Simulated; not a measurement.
## What each rung costs, and what it gives

Saddle point of CH6GaNS, singlet (CH₆GaNS ([CH3][Ga]([NH2])[SH]) → CH₃GaS ([CH3][Ga][S]) + NH₃ (still joined by a long Ga–N bond); bonds formed: N2–H4; bonds broken: S3–H4; bonds weakened to dative contacts: Ga1–N2), PBE0-D4/def2-TZVP structure:

Ga1  (-0.566, 0.048, -0.027)
N2  (0.701, -0.251, -1.517)
S3  (-2.109, -0.002, -1.502)
H4  (-0.616, -0.205, -2.059)
C5  (-0.067, 0.237, 1.845)
H6  (1.339, 0.492, -1.782)
H7  (1.205, -1.129, -1.575)
H8  (0.362, -0.699, 2.209)
H9  (-0.935, 0.489, 2.456)
H10  (0.686, 1.020, 1.953)
(Å)

Barriers are electronic and count from the start structure reached by relaxing down the imaginary mode.

Program: an electronic-structure code. Basis: as named in each row. Cores are frozen in the correlated methods. Filled d shells of the heavier atoms are correlated. The def2 sets are not built for correlating such inner shells, so the correlated values are less sure here. B3LYP uses VWN-RPA correlation. Extrapolation: Hartree–Fock as exp(−7.88 √X), correlation as X^−2.97.

Times are rough, for one single point on 4 threads of a shared host (Intel Xeon).

The estimate by CCSD(T) at an estimated basis limit (MP2 extrapolated from triple and quadruple zeta, plus CCSD(T) − MP2 in triple zeta) is 1.260 eV.

```tsv
method	basis	time (s)	barrier (eV)	method less estimate
HF	STO-3G	under 1	2.507	1.247
SPW92	def2-SVP	1	0.650	-0.611
PBE-D4	def2-SVP	2	0.819	-0.441
B3LYP-D4	6-31G	2	1.082	-0.178
PBE-D4	STO-3G	2	1.084	-0.176
PBE0-D4	def2-SVP	2	1.006	-0.254
SPW92	def2-TZVPP	3	0.773	-0.488
PBE-D4	def2-TZVPP	4	0.929	-0.332
BLYP-D4	def2-TZVPP	5	1.065	-0.196
B3LYP-D4	def2-TZVPP	6	1.200	-0.060
BHLYP-D4	def2-TZVPP	6	1.409	0.149
wB97M-V	def2-SVP	7	1.155	-0.106
CAM-B3LYP-D4	def2-TZVPP	8	1.305	0.044
PBE0-D4	def2-TZVPP	8	1.105	-0.156
CCSD(T)	def2-SVP	8	1.254	-0.006
r2SCAN-D4	def2-TZVPP	8	1.067	-0.193
r2SCAN0-D4	def2-TZVPP	10	1.186	-0.074
RPA on PBE	def2-TZVPP	10	1.254	-0.006
B2PLYP	def2-TZVPP	13	1.222	-0.038
PBE-QIDH	def2-TZVPP	13	1.214	-0.047
B97M-V	def2-TZVPP	14	1.152	-0.109
wB97X-V	def2-TZVPP	15	1.323	0.063
wB97M-V	def2-TZVPP	15	1.267	0.007
MP2	def2-QZVPP	42	1.198	-0.062
CCSD(T)	def2-TZVPP	170	1.270	0.010
```

All methods are single points on the PBE0-D4 structures.

No T1 diagnostic of these runs exceeds 0.015.

Labels in which every atom is bracketed show which atoms are joined, not bond orders.
